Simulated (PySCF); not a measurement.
C₂H₉NOSn, singlet, geometry from GFN2-xTB (such geometries of metal compounds can be far from the true shape) (all electrons, no relativity).

The PySCF input:
```python
from pyscf import gto, scf, mcscf
import numpy

mol = gto.M(
    atom='''
Sn    0.50651583   -0.49417006   -0.00537495
O     1.90098864    0.75099561    0.50914567
N    -1.13613054    0.70132039   -0.28942069
C    -1.60757164    1.48475084    0.83054437
C    -2.24855677    0.14829648   -1.02841345
H     0.67241643   -1.66396503    1.21010279
H     0.84002635   -1.11646775   -1.53714294
H     1.87105520    1.60655117    0.08284016
H    -2.25890059    0.91389467    1.50282597
H    -2.17850605    2.33408526    0.44824403
H    -0.76289001    1.86716888    1.40151570
H    -2.82597361    0.97218465   -1.45215639
H    -2.91821610   -0.45114935   -0.40213934
H    -1.88302800   -0.46929063   -1.84534849
''',
    basis='sto-3g',
    verbose=4,
)

mf = scf.RHF(mol)
mf.kernel()
mc = mcscf.CASSCF(mf, 2, 2)
mc.fix_spin_(ss=0.0)
mc = mc.state_average_([0.5, 0.5])
mc.kernel()
```

Q: What does this run give for the total energy of the lowest state, SCF-reference Mulliken (on the basis functions themselves) charges in atom order?

A: 
```
Item                                                                                                                                                                                                                Result
--------------------------------------------------------------------------------  ----------------------------------------------------------------------------------------------------------------------------------------
total energy of the lowest state                                                                                                                                                                             -6170.9320 Eh
SCF-reference Mulliken (on the basis functions themselves) charges in atom order  Sn1 1.11, O2 -0.51, N3 -0.46, C4 -0.09, C5 -0.09, H6 -0.19, H7 -0.20, H8 0.15, H9 0.04, H10 0.06, H11 0.05, H12 0.06, H13 0.04, H14 0.05
```
